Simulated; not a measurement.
Values are calculated unless marked as measured or tabulated.
Question: Excited configurations of neutral berkelium: one electron is placed in a higher orbital outside [Rn] 5f9 7s1. The ground configuration is [Rn] 5f9 7s2. Code: a radial shooting solver on a logarithmic mesh with Libxc functionals. Model: Dirac Kohn-Sham, PBE, spin-unpolarised, spherical densities, finite nucleus; open shells fill j = l - 1/2 first; Fermi nuclear charge, rms radius 5.82 fm (estimated from 0.836 A^(1/3) + 0.57 fm). Excitation = E - E(ground); binding = E(ion) - E, where the ion is the core of charge +1; n* = 1/sqrt(2 binding) in atomic units, and the quantum defect is n - n*.

| outer orbital | excitation (eV) | binding (eV) | n* | quantum defect | eigenvalue (eV) | <r> (bohr) |
|---|---|---|---|---|---|---|
| 6d3/2 | 2.799 | 3.721 | 1.912 | 4.088 | -0.976 | 3.876 |
| 7p1/2 | 2.689 | 3.830 | 1.885 | 5.115 | -1.903 | 5.287 |
| 7d3/2 | 5.069 | 1.451 | 3.062 | 3.938 | -0.717 | 11.91 |
| 7f5/2 | 5.874 | 0.646 | 4.588 | 2.412 | -0.367 | 28.57 |

Estimate the row for 6f5/2.

Answer: excitation (eV) 5.595; binding (eV) 0.925; n* 3.835; quantum defect 2.165; eigenvalue (eV) -0.429; <r> (bohr) 16.93. The Delta-SCF ionisation energy is 6.520 eV (NIST Atomic Spectra Database: 6.198 eV, measured). Self-interaction in the functional shifts the binding energies and quantum defects, so they are the method's values and not measured ones. Spin polarisation and multiplet splitting are left out, so open shells lie too high by an amount that depends on their filling.

Beside tabulated values, note that spin-unpolarised runs miss the spin-polarisation part of the exchange energy of open shells.

Timing: 7 timed runs behind this took 0.22 to 0.32 s of wall time each (median 0.25 s), on one thread (processor not recorded).
